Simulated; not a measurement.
Input (B3LYP-D3(BJ)/def2-TZVP):

Input:
```yaml
crystal:
  periodic: [false, false, false]
  atoms:
    - {symbol: Ge, position_ang: [1.13232312, 1.78861564, 0.36839396]}
    - {symbol: C, position_ang: [0.11605711, -0.00074320, 0.06149818]}
    - {symbol: C, position_ang: [-0.12601824, -0.65217708, 1.41523046]}
    - {symbol: C, position_ang: [0.99982009, -0.91664073, -0.77239324]}
    - {symbol: C, position_ang: [-1.21394725, 0.17786248, -0.64504678]}
    - {symbol: H, position_ang: [0.80492351, 2.30912203, -1.18833748]}
    - {symbol: H, position_ang: [-0.26385946, 2.56388167, 0.87184378]}
    - {symbol: H, position_ang: [-0.64138886, -1.62057459, 1.32999490]}
    - {symbol: H, position_ang: [0.81974791, -0.82214855, 1.93430243]}
    - {symbol: H, position_ang: [-0.73548650, 0.00143741, 2.03897137]}
    - {symbol: H, position_ang: [1.95732280, -1.08398966, -0.27438556]}
    - {symbol: H, position_ang: [1.20329687, -0.45787509, -1.73980364]}
    - {symbol: H, position_ang: [0.53791096, -1.89923184, -0.95128364]}
    - {symbol: H, position_ang: [-1.05856818, 0.64900510, -1.61433805]}
    - {symbol: H, position_ang: [-1.86028485, 0.82960171, -0.05900977]}
    - {symbol: H, position_ang: [-1.73945720, -0.77791676, -0.80512298]}
basis:
  gaussian:
    orbitals: def2-TZVP
hamiltonian:
  xc: b3lyp
  dispersion: d3bj
total_charge: -1
relax: {f_tol: 0.002, max_steps: 150}
```

Output:

```
Functional definition: B3LYP
integrals: 0.20 GiB planned
1593 factors; their error is unknown
mean field: 1.85 GiB planned
mean field evaluation 1: about -60841.0818 eV, gradient 5.9e1 eV
mean field evaluation 2: about -60833.4124 eV, gradient 7.9e1 eV
mean field evaluation 4: about -60848.9747 eV, gradient 4.1e0 eV
mean field evaluation 8: about -60849.0136 eV, gradient 7.5e-2 eV
mean field evaluation 16: about -60849.1973 eV, gradient 2.6e-4 eV
mean field -60849.19726497 eV, -2236.1667544205 hartree, gradient 2.5e-5 eV, S^2 0.000000; 0 other end points of the search recorded, 0 dependent functions left out
the calculation of the forces begins
reference -60849.19757127 eV, -2236.1667656766 hartree; 34, 34 occupied and 204, 204 virtual orbitals, 1593 factors
relax step   1: F+E_penalty+E_count = -60849.88536564 eV  Δ(F+E_penalty+E_count) = +0.000e0 eV  max|allowed force component| = 6.337e-1 eV/Å  Δτ_max = 0.0000 Å  (29 SCF iters, accepted)
these checks for a lower state are left out or cut short: starts, cluster_reference, orbital_swaps, neighbouring_geometries, increment
integrals: 0.20 GiB planned
1593 factors; their error is unknown
mean field: 1.85 GiB planned
mean field -60849.22871942 eV, -2236.1679103500 hartree, gradient 1.5e-5 eV, S^2 0.000000; 0 other end points of the search recorded, 0 dependent functions left out
the calculation of the forces begins
reference -60849.22902511 eV, -2236.1679215841 hartree; 34, 34 occupied and 204, 204 virtual orbitals, 1593 factors
relax step   2: F+E_penalty+E_count = -60849.90825778 eV  Δ(F+E_penalty+E_count) = -2.289e-2 eV  max|allowed force component| = 3.161e-1 eV/Å  Δτ_max = 0.1217 Å  (30 SCF iters, accepted)
these checks for a lower state are left out or cut short: starts, cluster_reference, orbital_swaps, neighbouring_geometries, increment
integrals: 0.20 GiB planned
1593 factors; their error is unknown
mean field: 1.84 GiB planned
mean field evaluation 32: about -60849.2551 eV, gradient 1.6e-5 eV
mean field -60849.25513610 eV, -2236.1688811450 hartree, gradient 1.6e-5 eV, S^2 0.000000; 0 other end points of the search recorded, 0 dependent functions left out
the calculation of the forces begins
reference -60849.25544327 eV, -2236.1688924336 hartree; 34, 34 occupied and 204, 204 virtual orbitals, 1593 factors
relax step   3: F+E_penalty+E_count = -60849.93552369 eV  Δ(F+E_penalty+E_count) = -2.727e-2 eV  max|allowed force component| = 4.638e-2 eV/Å  Δτ_max = 0.0587 Å  (31 SCF iters, accepted)
these checks for a lower state are left out or cut short: starts, cluster_reference, orbital_swaps, neighbouring_geometries, increment
integrals: 0.20 GiB planned
1593 factors; their error is unknown
mean field: 1.84 GiB planned
mean field -60849.25684328 eV, -2236.1689438827 hartree, gradient 1.6e-5 eV, S^2 0.000000; 0 other end points of the search recorded, 0 dependent functions left out
the calculation of the forces begins
reference -60849.25715062 eV, -2236.1689551772 hartree; 34, 34 occupied and 204, 204 virtual orbitals, 1593 factors
relax step   4: F+E_penalty+E_count = -60849.93658541 eV  Δ(F+E_penalty+E_count) = -1.062e-3 eV  max|allowed force component| = 3.104e-2 eV/Å  Δτ_max = 0.0149 Å  (31 SCF iters, accepted)
these checks for a lower state are left out or cut short: starts, cluster_reference, orbital_swaps, neighbouring_geometries, increment
integrals: 0.20 GiB planned
1593 factors; their error is unknown
mean field: 1.84 GiB planned
mean field -60849.25700235 eV, -2236.1689497286 hartree, gradient 1.6e-5 eV, S^2 0.000000; 0 other end points of the search recorded, 0 dependent functions left out
the calculation of the forces begins
reference -60849.25730967 eV, -2236.1689610225 hartree; 34, 34 occupied and 204, 204 virtual orbitals, 1593 factors
relax step   5: F+E_penalty+E_count = -60849.93666121 eV  Δ(F+E_penalty+E_count) = -7.580e-5 eV  max|allowed force component| = 5.870e-3 eV/Å  Δτ_max = 0.0021 Å  (32 SCF iters, accepted)
these checks for a lower state are left out or cut short: starts, cluster_reference, orbital_swaps, neighbouring_geometries, increment
integrals: 0.20 GiB planned
1593 factors; their error is unknown
mean field: 1.84 GiB planned
mean field -60849.25694937 eV, -2236.1689477815 hartree, gradient 1.6e-5 eV, S^2 0.000000; 0 other end points of the search recorded, 0 dependent functions left out
the calculation of the forces begins
reference -60849.25725663 eV, -2236.1689590733 hartree; 34, 34 occupied and 204, 204 virtual orbitals, 1593 factors
relax step   6: F+E_penalty+E_count = -60849.93666738 eV  Δ(F+E_penalty+E_count) = -6.167e-6 eV  max|allowed force component| = 2.773e-3 eV/Å  Δτ_max = 0.0023 Å  (32 SCF iters, accepted)
these checks for a lower state are left out or cut short: starts, cluster_reference, orbital_swaps, neighbouring_geometries, increment
integrals: 0.20 GiB planned
1593 factors; their error is unknown
mean field: 1.84 GiB planned
mean field -60849.25701159 eV, -2236.1689500680 hartree, gradient 1.6e-5 eV, S^2 0.000000; 0 other end points of the search recorded, 0 dependent functions left out
the calculation of the forces begins
reference -60849.25731888 eV, -2236.1689613608 hartree; 34, 34 occupied and 204, 204 virtual orbitals, 1593 factors
relax step   7: F+E_penalty+E_count = -60849.93666850 eV  Δ(F+E_penalty+E_count) = -1.127e-6 eV  max|allowed force component| = 2.229e-3 eV/Å  Δτ_max = 0.0013 Å  (32 SCF iters, accepted)
these checks for a lower state are left out or cut short: starts, cluster_reference, orbital_swaps, neighbouring_geometries, increment
integrals: 0.20 GiB planned
1593 factors; their error is unknown
mean field: 1.85 GiB planned
mean field evaluation 64: about -60849.2570 eV, gradient 4.1e-4 eV
mean field -60849.25699988 eV, -2236.1689496378 hartree, gradient 1.6e-5 eV, S^2 0.000000; 0 other end points of the search recorded, 0 dependent functions left out
the calculation of the forces begins
reference -60849.25730717 eV, -2236.1689609304 hartree; 34, 34 occupied and 204, 204 virtual orbitals, 1593 factors
relax step   8: F+E_penalty+E_count = -60849.93666885 eV  Δ(F+E_penalty+E_count) = -3.513e-7 eV  max|allowed force component| = 1.506e-4 eV/Å  Δτ_max = 0.0002 Å  (32 SCF iters, accepted)
integrals: 0.20 GiB planned
1593 factors; their error is unknown
mean field: 1.85 GiB planned
mean field -60849.25699988 eV, -2236.1689496378 hartree, gradient 1.6e-5 eV, S^2 0.000000; 1 other end points of the search recorded, 0 dependent functions left out
the calculation of the forces begins
reference -60849.25730717 eV, -2236.1689609304 hartree; 34, 34 occupied and 204, 204 virtual orbitals, 1593 factors
Total energy: -60849.93697614 eV, -2236.1939383045 hartree
Atom 0 at     1.123383     1.819047     0.358677 Å, force     0.000040    -0.000053     0.000070 eV/Å
Atom 1 at     0.107111    -0.003981     0.056677 Å, force    -0.000093     0.000073    -0.000085 eV/Å
Atom 2 at    -0.129820    -0.648235     1.420631 Å, force     0.000105    -0.000059    -0.000123 eV/Å
Atom 3 at     1.002697    -0.914989    -0.779716 Å, force    -0.000028    -0.000089     0.000151 eV/Å
Atom 4 at    -1.231065     0.172097    -0.653424 Å, force     0.000002     0.000033     0.000052 eV/Å
Atom 5 at     0.870167     2.332354    -1.163276 Å, force    -0.000034     0.000027    -0.000068 eV/Å
Atom 6 at    -0.199466     2.584661     0.913527 Å, force    -0.000029     0.000038     0.000060 eV/Å
Atom 7 at    -0.612869    -1.636775     1.325292 Å, force    -0.000004    -0.000001     0.000048 eV/Å
Atom 8 at     0.810202    -0.788687     1.962500 Å, force     0.000011     0.000019     0.000072 eV/Å
Atom 9 at    -0.776692    -0.023551     2.043507 Å, force    -0.000010     0.000026    -0.000063 eV/Å
Atom 10 at     1.975762    -1.063134    -0.302016 Å, force    -0.000021     0.000023    -0.000031 eV/Å
Atom 11 at     1.185561    -0.485792    -1.769156 Å, force     0.000006    -0.000007    -0.000024 eV/Å
Atom 12 at     0.546612    -1.909906    -0.927244 Å, force    -0.000002    -0.000004    -0.000024 eV/Å
Atom 13 at    -1.096257     0.632047    -1.634781 Å, force     0.000012     0.000005     0.000020 eV/Å
Atom 14 at    -1.896620     0.820700    -0.079714 Å, force     0.000034    -0.000020    -0.000023 eV/Å
Atom 15 at    -1.746314    -0.797629    -0.800969 Å, force     0.000011    -0.000011    -0.000032 eV/Å
Dipole moment:    -0.201209    -0.664480    -0.022923 e Å
```

It need not be the lowest isomer of its formula. Whether it binds its extra electron was not tested at this geometry.
